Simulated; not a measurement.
Results of a calculation; reference values are marked as such.
Isoelectronic series with 46 electrons, each ion in its NIST ground configuration. Level of theory: scalar-relativistic Kohn-Sham, r2SCAN, spin-polarised, spherical densities, finite nucleus; meta-GGA in the generalised Kohn-Sham scheme; Fermi nuclear charge, rms radius of each element as measured or else 0.836 A^(1/3) + 0.57 fm (a radial shooting solver on a logarithmic mesh with Libxc functionals). Total energies (hartree) and mean radii <r> (bohr) (* marks an orbital that is empty in some or all of the ions):

ion    configuration  E (hartree)     5p*     5s*     4f*      4d      4p
U46+       [Kr] 4d10  -26592.4615  0.5619  0.5309  0.2948  0.3186  0.3179
Np47+      [Kr] 4d10  -27300.2766  0.5522  0.5213  0.2898  0.3135  0.3130
Pu48+      [Kr] 4d10  -28019.1169  0.5429  0.5120  0.2849  0.3086  0.3081
Am49+      [Kr] 4d10  -28751.1488  0.5338  0.5029  0.2803  0.3038  0.3034
Cm50+      [Kr] 4d10  -29496.5432  0.5250  0.4941  0.2757  0.2992  0.2988
Bk51+      [Kr] 4d10  -30254.3862  0.5165  0.4856  0.2714  0.2947  0.2944
Cf52+      [Kr] 4d10  -31025.2186  0.5083  0.4773  0.2671  0.2903  0.2900
Es53+      [Kr] 4d10  -31809.6417  0.5003  0.4692  0.2630  0.2861  0.2858
Fm54+      [Kr] 4d10  -32607.5077  0.4925  0.4613  0.2590  0.2820  0.2817
Md55+      [Kr] 4d10  -33419.5779  0.4849  0.4536  0.2552  0.2780  0.2776
No56+      [Kr] 4d10  -34245.9014  0.4776  0.4461  0.2514  0.2741  0.2737
Lr57+      [Kr] 4d10  -35086.2694  0.4704  0.4387  0.2478  0.2703  0.2699
Rf58+      [Kr] 4d10  -35941.9547  0.4635  0.4316  0.2443  0.2666  0.2662
Db59+      [Kr] 4d10  -36812.8239  0.4567  0.4246  0.2409  0.2630  0.2625
Sg60+      [Kr] 4d10  -37699.2204  0.4501  0.4178  0.2375  0.2595  0.2590
Bh61+      [Kr] 4d10  -38601.5050  0.4437  0.4111  0.2343  0.2560  0.2555
Hs62+      [Kr] 4d10  -39520.3255  0.4374  0.4045  0.2311  0.2527  0.2521
Mt63+      [Kr] 4d10  -40454.5522  0.4313  0.3981  0.2281  0.2495  0.2488
Ds64+      [Kr] 4d10  -41406.1568  0.4254  0.3919  0.2251  0.2463  0.2455

Time and hardware: 19 timed runs behind this needed 0.19 to 0.21 s of wall time each (median 0.19 s), on one thread (processor not recorded).
